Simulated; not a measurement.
All-electron atom: the berkelium ion Bk23+ in [Xe] 4f14 5d6. All-electron calculation, scalar-relativistic Kohn-Sham, LDA (Slater exchange, VWN5 correlation), spin-polarised, spherical densities, finite nucleus; open shells are filled with parallel spins first (spin-orbit coupling, left out, can overturn this in heavy ions); Fermi nuclear charge, rms radius 5.82 fm (estimated from 0.836 A^(1/3) + 0.57 fm). Program: a radial shooting solver on a logarithmic mesh with Libxc functionals.

Normalised radial functions P(r) = r R(r), r in bohr:

r           5s up  5s down
0.001005   0.1875   0.1881
0.001151   0.2027   0.2034
0.001308   0.2175   0.2183
0.001499   0.2337   0.2346
0.001703   0.2492   0.2500
0.001952   0.2655   0.2664
0.002236   0.2813   0.2823
0.002541   0.2953   0.2963
0.002911   0.3087   0.3097
0.003309   0.3192   0.3203
0.003791   0.3272   0.3283
0.004343   0.3310   0.3322
0.004936   0.3297   0.3308
0.005656   0.3216   0.3227
0.006428   0.3066   0.3077
0.007364   0.2812   0.2822
0.008437   0.2448   0.2456
0.009589   0.1993   0.2000
0.01099    0.1384   0.1389
0.01249    0.0692   0.0694
0.01431   -0.0159  -0.0160
0.01639   -0.1105  -0.1108
0.01863   -0.2041  -0.2048
0.02134   -0.3023  -0.3033
0.02426   -0.3855  -0.3868
0.02779   -0.4536  -0.4552
0.03184   -0.4885  -0.4902
0.03618   -0.4797  -0.4813
0.04146   -0.4160  -0.4174
0.0475    -0.2914  -0.2923
0.05398   -0.1214  -0.1217
0.06185    0.1005   0.1009
0.07029    0.3225   0.3237
0.08053    0.5325   0.5344
0.09226    0.6668   0.6692
0.1049     0.6815   0.6838
0.1201     0.5488   0.5505
0.1365     0.2844   0.2850
0.1564    -0.1043  -0.1051
0.1792    -0.5197  -0.5219
0.2037    -0.8325  -0.8356
0.2334    -0.9741  -0.9772
0.2652    -0.8621  -0.8642
0.3039    -0.4782  -0.4782
0.3482     0.1030   0.1056
0.3957     0.7044   0.7090
0.4533     1.2470   1.2522
0.5152     1.5531   1.5565
0.5903     1.6071   1.6070
0.6763     1.4132   1.4101
0.7686     1.0926   1.0883
0.8806     0.7193   0.7159
1.001      0.4209   0.4189
1.147      0.2020   0.2014
1.314      0.0805   0.0804
1.493      0.0280   0.0281
1.711      0.0072   0.0073
1.944      0.0016   0.0016
2.228      0.0002   0.0002

5s up: eigenvalue -901.89 eV, 4 radial nodes at r = 0.0140, 0.0583, 0.151, 0.341 bohr, <r> = 0.583 bohr, 90 % of the charge inside 0.816 bohr. 5s down: eigenvalue -897.08 eV, 4 radial nodes at r = 0.0140, 0.0583, 0.151, 0.340 bohr, <r> = 0.582 bohr, 90 % of the charge inside 0.815 bohr.

Timing: the calculation behind this needed 0.28 s of wall time on one thread (processor not recorded).
